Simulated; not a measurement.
Kinetic energies: the exact non-interacting value of the Kohn-Sham orbitals and orbital-free approximations, as 100 (|E| - |E exact|)/|E exact|, negative where the magnitude is too small. Species: Ag [Kr] 4d10 5s1; S+ [Ne] 3s2 3p3; H 1s1; Bk4+ [Rn] 5f7; Tc+ [Kr] 4d5 5s1. Method: non-relativistic Kohn-Sham, PBE, spin-polarised, spherical densities, point nucleus; computed with a radial shooting solver on a logarithmic mesh with Libxc functionals. Every spin shell is full or empty, so the densities are truly spherical. Functionals are evaluated on that one density, not self-consistently.

[
 {"functional": "exact (hartree)", "Ag": "5197.38", "S+": "397.089", "H": "0.494812", "Bk4+": "29096.0", "Tc+": "4204.27"},
 {"functional": "Thomas-Fermi", "Ag": "-5.39", "S+": "-7.26", "H": "-8.99", "Bk4+": "-4.32", "Tc+": "-5.53"},
 {"functional": "von Weizsacker", "Ag": "-57.59", "S+": "-39.18", "H": "0.00", "Bk4+": "-66.82", "Tc+": "-56.29"},
 {"functional": "TF + vW", "Ag": "+37.02", "S+": "+53.57", "H": "+91.01", "Bk4+": "+28.86", "Tc+": "+38.18"},
 {"functional": "TF + vW/5", "Ag": "+3.10", "S+": "+4.91", "H": "+11.01", "Bk4+": "+2.31", "Tc+": "+3.21"},
 {"functional": "LC94", "Ag": "+0.08", "S+": "+0.19", "H": "+1.69", "Bk4+": "+0.04", "Tc+": "+0.08"},
 {"functional": "Perdew 92", "Ag": "-0.66", "S+": "-0.49", "H": "+2.14", "Bk4+": "-0.63", "Tc+": "-0.66"},
 {"functional": "Thakkar", "Ag": "-0.54", "S+": "-0.02", "H": "+1.92", "Bk4+": "-0.82", "Tc+": "-0.50"},
 {"functional": "LKT", "Ag": "+19.65", "S+": "+30.70", "H": "+61.68", "Bk4+": "+14.82", "Tc+": "+20.37"}
]

Time and hardware: 5 timed runs behind this needed 0.04 to 0.23 s of wall time each (median 0.14 s), on one thread (processor not recorded).
